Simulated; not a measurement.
All-electron atom: W I in [Xe] 4f14 5d3 6s2 6p1 (not the ground configuration).

Calculated with a radial shooting solver on a logarithmic mesh with Libxc functionals: scalar-relativistic Kohn-Sham, BLYP, spin-polarised, spherical densities, point nucleus; open shells are filled with parallel spins first (spin-orbit coupling, left out, can overturn this in heavy ions).

Energy parts (Ry):
part                       energy
total                 -32286.7459
kinetic                35584.0076
electron-nucleus      -79816.1236
Hartree                12592.3956
exchange-correlation    -647.0255

Orbitals (lengths in bohr, moments of r in powers of bohr; r(90%) holds 90 % of the orbital's charge):
[
 {"orbital": "1s up", "occ.": "1", "eigenvalue (Ry)": "-5108.816", "<1/r>": "87.12", "<r^4>": "5.811e-07", "<r>": "0.01834", "r(90%)": "0.0334"},
 {"orbital": "1s down", "occ.": "1", "eigenvalue (Ry)": "-5108.816", "<1/r>": "87.12", "<r^4>": "5.811e-07", "<r>": "0.01834", "r(90%)": "0.0334"},
 {"orbital": "2s up", "occ.": "1", "eigenvalue (Ry)": "-881.9927", "<1/r>": "20.37", "<r^4>": "0.00008745", "<r>": "0.07756", "r(90%)": "0.120"},
 {"orbital": "2s down", "occ.": "1", "eigenvalue (Ry)": "-881.9825", "<1/r>": "20.37", "<r^4>": "0.00008744", "<r>": "0.07756", "r(90%)": "0.120"},
 {"orbital": "2p up", "occ.": "3", "eigenvalue (Ry)": "-771.3292", "<1/r>": "18.45", "<r^4>": "0.00006871", "<r>": "0.06943", "r(90%)": "0.113"},
 {"orbital": "2p down", "occ.": "3", "eigenvalue (Ry)": "-771.3208", "<1/r>": "18.45", "<r^4>": "0.00006871", "<r>": "0.06943", "r(90%)": "0.113"},
 {"orbital": "3s up", "occ.": "1", "eigenvalue (Ry)": "-203.3106", "<1/r>": "7.541", "<r^4>": "0.003216", "<r>": "0.2011", "r(90%)": "0.295"},
 {"orbital": "3s down", "occ.": "1", "eigenvalue (Ry)": "-203.3076", "<1/r>": "7.541", "<r^4>": "0.003216", "<r>": "0.2010", "r(90%)": "0.295"},
 {"orbital": "3p up", "occ.": "3", "eigenvalue (Ry)": "-170.5483", "<1/r>": "6.961", "<r^4>": "0.003462", "<r>": "0.2013", "r(90%)": "0.301"},
 {"orbital": "3p down", "occ.": "3", "eigenvalue (Ry)": "-170.5447", "<1/r>": "6.961", "<r^4>": "0.003462", "<r>": "0.2013", "r(90%)": "0.301"},
 {"orbital": "3d up", "occ.": "5", "eigenvalue (Ry)": "-132.8843", "<1/r>": "6.577", "<r^4>": "0.002676", "<r>": "0.1824", "r(90%)": "0.283"},
 {"orbital": "3d down", "occ.": "5", "eigenvalue (Ry)": "-132.8775", "<1/r>": "6.577", "<r^4>": "0.002676", "<r>": "0.1824", "r(90%)": "0.283"},
 {"orbital": "4s up", "occ.": "1", "eigenvalue (Ry)": "-42.13444", "<1/r>": "3.205", "<r^4>": "0.07551", "<r>": "0.4495", "r(90%)": "0.645"},
 {"orbital": "4s down", "occ.": "1", "eigenvalue (Ry)": "-42.12480", "<1/r>": "3.205", "<r^4>": "0.07551", "<r>": "0.4495", "r(90%)": "0.645"},
 {"orbital": "4p up", "occ.": "3", "eigenvalue (Ry)": "-31.38938", "<1/r>": "2.911", "<r^4>": "0.1008", "<r>": "0.4780", "r(90%)": "0.695"},
 {"orbital": "4p down", "occ.": "3", "eigenvalue (Ry)": "-31.38029", "<1/r>": "2.911", "<r^4>": "0.1007", "<r>": "0.4780", "r(90%)": "0.695"},
 {"orbital": "4d up", "occ.": "5", "eigenvalue (Ry)": "-17.77986", "<1/r>": "2.589", "<r^4>": "0.1486", "<r>": "0.5115", "r(90%)": "0.767"},
 {"orbital": "4d down", "occ.": "5", "eigenvalue (Ry)": "-17.76902", "<1/r>": "2.590", "<r^4>": "0.1482", "<r>": "0.5113", "r(90%)": "0.766"},
 {"orbital": "4f up", "occ.": "7", "eigenvalue (Ry)": "-2.70599", "<1/r>": "2.082", "<r^4>": "0.5196", "<r>": "0.6089", "r(90%)": "1.01"},
 {"orbital": "4f down", "occ.": "7", "eigenvalue (Ry)": "-2.68358", "<1/r>": "2.088", "<r^4>": "0.4992", "<r>": "0.6056", "r(90%)": "1.00"},
 {"orbital": "5s up", "occ.": "1", "eigenvalue (Ry)": "-6.11115", "<1/r>": "1.253", "<r^4>": "2.406", "<r>": "1.067", "r(90%)": "1.53"},
 {"orbital": "5s down", "occ.": "1", "eigenvalue (Ry)": "-6.02101", "<1/r>": "1.260", "<r^4>": "2.365", "<r>": "1.062", "r(90%)": "1.53"},
 {"orbital": "5p up", "occ.": "3", "eigenvalue (Ry)": "-3.47285", "<1/r>": "1.054", "<r^4>": "4.756", "<r>": "1.246", "r(90%)": "1.82"},
 {"orbital": "5p down", "occ.": "3", "eigenvalue (Ry)": "-3.35784", "<1/r>": "1.060", "<r^4>": "4.688", "<r>": "1.240", "r(90%)": "1.81"},
 {"orbital": "5d up", "occ.": "3", "eigenvalue (Ry)": "-0.57339", "<1/r>": "0.6817", "<r^4>": "37.50", "<r>": "1.919", "r(90%)": "3.02"},
 {"orbital": "5d down", "occ.": "0", "eigenvalue (Ry)": "-0.44451", "<1/r>": "0.6722", "<r^4>": "45.04", "<r>": "1.967", "r(90%)": "3.13"},
 {"orbital": "6s up", "occ.": "1", "eigenvalue (Ry)": "-0.56481", "<1/r>": "0.4280", "<r^4>": "158.4", "<r>": "2.971", "r(90%)": "4.37"},
 {"orbital": "6s down", "occ.": "1", "eigenvalue (Ry)": "-0.47750", "<1/r>": "0.4127", "<r^4>": "188.5", "<r>": "3.076", "r(90%)": "4.57"},
 {"orbital": "6p up", "occ.": "1", "eigenvalue (Ry)": "-0.18103", "<1/r>": "0.2983", "<r^4>": "765.0", "<r>": "4.247", "r(90%)": "6.47"},
 {"orbital": "6p down", "occ.": "0", "eigenvalue (Ry)": "-0.13152", "<1/r>": "0.2742", "<r^4>": "1151", "<r>": "4.626", "r(90%)": "7.16"}
]

The highest occupied level is 6p up at -2.463 eV. The configuration is held as typed, so some empty levels lie below it. The density falls to 0.001 e/bohr^3 at r = 5.04 bohr.

Run on one thread of a shared host, so times are rough (Arm Neoverse N1): 0.45 s of CPU time, 0.45 s wall, 14 iterations on 2728 mesh points.
